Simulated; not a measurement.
All-electron atom: Cs3+ in [Kr] 4d10 5s2 5p4 (the NIST ground configuration). All-electron calculation, Dirac Kohn-Sham, OLYP, spin-unpolarised, spherical densities, finite nucleus; open shells fill j = l - 1/2 first; Fermi nuclear charge, rms radius 4.8041 fm. Program: a radial shooting solver on a logarithmic mesh with Libxc functionals.

Unscreened Slater integrals over Kohn-Sham orbitals (cm^-1). Large and small components are both included.

integral          value
F0(5p3/2,5p3/2)  101990
F2(5p3/2,5p3/2)   55489
F0(5p3/2,5p1/2)  103820
G2(5p3/2,5p1/2)   56204
F0(5p3/2,5s1/2)  108970
G1(5p3/2,5s1/2)   72658
F0(5p3/2,4d5/2)  126780
F2(5p3/2,4d5/2)   36633
G1(5p3/2,4d5/2)   10858
G3(5p3/2,4d5/2)   10433
F0(5p1/2,5p1/2)  105800
F0(5p1/2,5s1/2)  111360
G1(5p1/2,5s1/2)   76283
F0(5p1/2,4d5/2)  130920
G3(5p1/2,4d5/2)   11666
F0(5s1/2,5s1/2)  118170
F0(5s1/2,4d5/2)  143690
G2(5s1/2,4d5/2)   17207
F0(4d5/2,4d5/2)  236620
F2(4d5/2,4d5/2)  120310
F4(4d5/2,4d5/2)   80199

The calculation behind this took 0.12 s of wall time on one thread (processor not recorded).
